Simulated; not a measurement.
The structure below was handed to an optimiser as a first guess. C4H5Si (intended: SMILES [C]1=CC=C[SiH2]1), bond C2-H6 stretched by 0.5 A.

```xyz
10

C      0.7328    -1.3009    -0.2183
C     -0.5689    -1.2424    -0.4375
C     -1.1685     0.0775    -0.1922
C     -0.3317     1.0382     0.2162
Si     1.4299     0.3487     0.3525
H     -1.4846    -2.4372    -0.9152
H     -2.2323     0.2158    -0.3485
H     -0.6702     2.0409     0.4211
H      2.3618     0.9446    -0.6011
H      1.9318     0.3146     1.7228
```
Charge 0, spin multiplicity 2.

Level of theory: PBE0/def2-TZVP, unrestricted as run.

After 11 energy evaluations the energy has fallen by 43.1 kcal/mol and the intended bonds are there. Against the start: Newly counted as bonds: C2–H6 (1.58 → 1.09 Å). The end point (Cs): minimum.

Final geometry:
```xyz
10

C      0.7057    -1.3550    -0.2329
C     -0.5992    -1.2931    -0.4549
C     -1.1870     0.0524    -0.2024
C     -0.3597     1.0280     0.2090
Si     1.3577     0.2951     0.3264
H     -1.2281    -2.1145    -0.7897
H     -2.2539     0.1980    -0.3577
H     -0.7104     2.0315     0.4135
H      2.3478     0.8862    -0.6091
H      1.9272     0.2711     1.6976
```

At the end point <S²> = 0.78. Bonds are judged by distance (1.2 times the sum of covalent radii, 1.32 for bridging hydrogen, 1.5 where pieces are held stiffly; atoms across a flat four-ring of two O, N, S or halogen bridges, and doubly bridged s-block atoms, are not joined).
